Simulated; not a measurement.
Values are calculated unless marked as measured or tabulated.
The nobelium ion No47+, configuration [Kr] 4d8 4f9 5p2 (not the ground configuration). Level of theory: scalar-relativistic Kohn-Sham, LDA (Slater exchange, Perdew-Wang correlation), spin-unpolarised, spherical densities, point nucleus (a radial shooting solver on a logarithmic mesh with Libxc functionals).

Local quantities along the radius. ELF = 1/(1 + alpha^2) is the electron localisation function; alpha = (tau - tau_W)/tau_unif compares the Pauli kinetic energy density with that of the uniform gas; -r V(r) is the screened charge that the Kohn-Sham potential presents (atomic units); s = |grad rho|/(2 (3 pi^2)^(1/3) rho^(4/3)) is the reduced gradient. tau is taken from the large components.

| r (bohr) | ELF | alpha | -r V(r) | s |
|---|---|---|---|---|
| 0.0005603 | 1.000 | 0.01369 | 101.6 | 1.315 |
| 0.0006368 | 1.000 | 0.01459 | 101.6 | 1.222 |
| 0.0007237 | 1.000 | 0.01561 | 101.5 | 1.139 |
| 0.0008225 | 1.000 | 0.01679 | 101.4 | 1.065 |
| 0.0009349 | 1.000 | 0.01815 | 101.3 | 0.9990 |
| 0.001063 | 1.000 | 0.01974 | 101.3 | 0.9412 |
| 0.001208 | 1.000 | 0.02161 | 101.2 | 0.8906 |
| 0.001373 | 0.999 | 0.02383 | 101.0 | 0.8467 |
| 0.00156 | 0.999 | 0.02651 | 100.9 | 0.8090 |
| 0.001773 | 0.999 | 0.02977 | 100.8 | 0.7771 |
| 0.002015 | 0.999 | 0.03379 | 100.6 | 0.7507 |
| 0.00229 | 0.999 | 0.03880 | 100.4 | 0.7296 |
| 0.002603 | 0.998 | 0.04514 | 100.2 | 0.7136 |
| 0.002958 | 0.997 | 0.05329 | 99.92 | 0.7026 |
| 0.003362 | 0.996 | 0.06394 | 99.65 | 0.6965 |
| 0.003821 | 0.994 | 0.07809 | 99.34 | 0.6951 |
| 0.004343 | 0.991 | 0.09724 | 99.00 | 0.6985 |
| 0.004936 | 0.985 | 0.1236 | 98.61 | 0.7063 |
| 0.00561 | 0.975 | 0.1607 | 98.18 | 0.7183 |
| 0.006377 | 0.956 | 0.2135 | 97.71 | 0.7333 |
| 0.007247 | 0.923 | 0.2895 | 97.18 | 0.7495 |
| 0.008237 | 0.863 | 0.3990 | 96.59 | 0.7635 |
| 0.009362 | 0.765 | 0.5537 | 95.95 | 0.7695 |
| 0.01064 | 0.633 | 0.7614 | 95.23 | 0.7587 |
| 0.01209 | 0.495 | 1.011 | 94.44 | 0.7205 |
| 0.01374 | 0.389 | 1.252 | 93.58 | 0.6475 |
| 0.01562 | 0.339 | 1.396 | 92.63 | 0.5443 |
| 0.01775 | 0.347 | 1.372 | 91.59 | 0.4326 |
| 0.02018 | 0.411 | 1.197 | 90.46 | 0.3424 |
| 0.02293 | 0.517 | 0.9671 | 89.23 | 0.2931 |
| 0.02607 | 0.629 | 0.7679 | 87.89 | 0.2859 |
| 0.02986 | 0.716 | 0.6303 | 86.35 | 0.3132 |
| 0.03394 | 0.751 | 0.5761 | 84.79 | 0.3593 |
| 0.03858 | 0.737 | 0.5977 | 83.13 | 0.4139 |
| 0.04384 | 0.665 | 0.7098 | 81.35 | 0.4633 |
| 0.04983 | 0.536 | 0.9299 | 79.47 | 0.4848 |
| 0.05664 | 0.403 | 1.216 | 77.49 | 0.4485 |
| 0.06437 | 0.344 | 1.381 | 75.41 | 0.3490 |
| 0.07316 | 0.389 | 1.254 | 73.25 | 0.2426 |
| 0.08315 | 0.516 | 0.9677 | 71.03 | 0.1987 |
| 0.0945 | 0.647 | 0.7391 | 68.75 | 0.2272 |
| 0.1074 | 0.710 | 0.6396 | 66.45 | 0.3011 |
| 0.1221 | 0.684 | 0.6791 | 64.17 | 0.3927 |
| 0.1387 | 0.555 | 0.8957 | 61.92 | 0.4671 |
| 0.1577 | 0.375 | 1.291 | 59.74 | 0.4593 |
| 0.1792 | 0.301 | 1.523 | 57.64 | 0.3325 |
| 0.2037 | 0.391 | 1.249 | 55.67 | 0.2100 |
| 0.2315 | 0.569 | 0.8705 | 53.87 | 0.2101 |
| 0.2631 | 0.686 | 0.6761 | 52.26 | 0.3038 |
| 0.2991 | 0.704 | 0.6491 | 50.93 | 0.4480 |
| 0.3399 | 0.626 | 0.7727 | 49.88 | 0.6321 |
| 0.3863 | 0.451 | 1.104 | 49.10 | 0.8496 |
| 0.4391 | 0.255 | 1.710 | 48.54 | 1.064 |
| 0.499 | 0.155 | 2.338 | 48.15 | 1.238 |
| 0.5672 | 0.140 | 2.475 | 47.89 | 1.481 |
| 0.6446 | 0.156 | 2.330 | 47.70 | 2.036 |
| 0.7326 | 0.134 | 2.538 | 47.54 | 3.204 |
| 0.8327 | 0.066 | 3.768 | 47.39 | 5.582 |
| 0.9464 | 0.016 | 7.903 | 47.26 | 10.74 |
| 1.076 | 0.002 | 23.12 | 47.16 | 23.11 |
| 1.222 | 0.000 | 93.82 | 47.09 | 56.68 |
| 1.389 | 0.000 | 536.3 | 47.04 | 161.9 |

On this mesh the ELF has minima near r = 0.016, 0.064, 0.18 bohr, which separate the shells, and maxima near 0.034 (0.75), 0.11 (0.71), 0.30 (0.70), 0.64 (0.16).

Time and hardware: the run behind this needed 0.18 s on one thread (processor not recorded).
